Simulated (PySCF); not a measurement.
Someone meant to run HF/def2-SVP, IEF-PCM(water) run with PySCF on HfO2, triplet, at a GFN2-xTB geometry (such geometries of metal compounds can be far from the true shape) (an excited state; the ground state of HfO2 is a closed-shell singlet) (core potentials on Hf).

Input for PySCF:
```python
from pyscf import gto, scf, solvent

mol = gto.M(
    atom='''
Hf    0.04542226   -0.03636071    0.04428852
O     1.11343974    0.46750133   -1.30139062
O    -1.52224006   -0.14025490    0.90279391
''',
    basis='def2-svp',
    ecp={'Hf': 'def2-svp'},
    spin=2,
    verbose=3,
)

mf = scf.UHF(mol)
mf.PCM()
mf.kernel()
```

What the program printed (banner, timings and long lists left out):

```
converged SCF energy = -196.993585823044  <S^2> = 2.0860717  2S+1 = 3.0568426
```

Problem. What went wrong, and how is it mended?

Solution. mf.PCM() returns a new object, which wasn't kept. The run ends without an error, but with the wrong result: -196.99359 Eh against -197.02025 Eh for the correct input (16.73 kcal/mol). Sign: the warning "PCM is an experimental feature", which the correct run prints, is missing; <S^2> barely changes (2.09 in place of 2.08) and is no guide. Mend: mf = mf.PCM(), then select IEF-PCM and water's dielectric constant.
```diff
 mf = scf.UHF(mol)
-mf.PCM()
+mf = mf.PCM()
+mf.with_solvent.method = 'IEF-PCM'
+mf.with_solvent.eps = 78.3553
 mf.kernel()
```
